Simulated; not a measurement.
The numbers below are computed, except where a source is named.
Kinetic energies: the exact non-interacting value of the Kohn-Sham orbitals and orbital-free approximations, in hartree. Species: N3+ [He] 2s2; Rf2+ [Rn] 5f14 7s2; Cr23+ 1s1. Level of theory: non-relativistic Kohn-Sham, exchange-only B88, spin-polarised, spherical densities, point nucleus (a radial shooting solver on a logarithmic mesh with Libxc functionals). Every spin shell is full or empty, so the densities are truly spherical. Functionals are evaluated on that one density, not self-consistently.

\begin{tabular}{lrrr}
functional & N3+ & Rf2+ & Cr23+ \\ \hline
exact & 51.0727 & 34336.1 & 287.935 \\
Thomas-Fermi & 45.662 & 32884 & 264.21 \\
von Weizsacker & 45.918 & 11124 & 287.93 \\
TF + vW & 91.581 & 44008 & 552.14 \\
TF + vW/9 & 50.764 & 34120 & 296.20 \\
TF + vW/5 & 54.846 & 35109 & 321.79 \\
LC94 & 50.778 & 34350 & 294.71 \\
APBEK & 50.792 & 34355 & 294.25 \\
revAPBEK & 51.190 & 34396 & 296.82 \\
Perdew 92 & 50.774 & 34122 & 296.26 \\
Thakkar & 50.879 & 34048 & 295.26 \\
Pearson & 48.671 & 34077 & 281.52 \\
LKT & 77.175 & 39290 & 468.67 \\
PG1 & 73.473 & 38188 & 447.64 \\
DePristo-Kress & 50.089 & 34269 & 296.78 \\
\end{tabular}

Run times: 3 timed runs behind this took 0.05 to 0.39 s of wall time each, on one thread (processor not recorded).
